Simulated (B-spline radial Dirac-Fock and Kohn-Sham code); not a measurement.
## Scattering functions of Ac⁷³⁺

System: the Ac⁷³⁺ ion, [Ne] 3s2 3p4.

The computed values come from a radial atomic solver: Dirac-Fock densities. f₀ is the Fourier transform of the spherical electron density, S the Waller-Hartree incoherent function, and s = sin θ/λ.

```tsv
s (Å⁻¹)	f₀	S
0	16.000	0.000
0.05	15.997	0.004
0.1	15.987	0.016
0.15	15.971	0.035
0.2	15.948	0.062
0.25	15.919	0.097
0.3	15.884	0.139
0.35	15.842	0.189
0.4	15.794	0.245
0.45	15.740	0.309
0.5	15.681	0.380
0.6	15.544	0.540
0.7	15.384	0.725
0.8	15.204	0.931
0.9	15.004	1.157
1	14.787	1.400
1.1	14.552	1.658
1.2	14.304	1.927
1.4	13.770	2.490
1.6	13.198	3.071
1.8	12.605	3.652
2	12.002	4.222
2.5	10.533	5.537
3	9.221	6.652
3.5	8.132	7.577
4	7.269	8.349
5	6.055	9.592
6	5.201	10.598
```

f₀ starts at the number of electrons, 16, and has fallen to half at s ≈ 3.58 Å⁻¹. The sum of ⟨r²⟩ over the electrons is 0.1764 bohr².
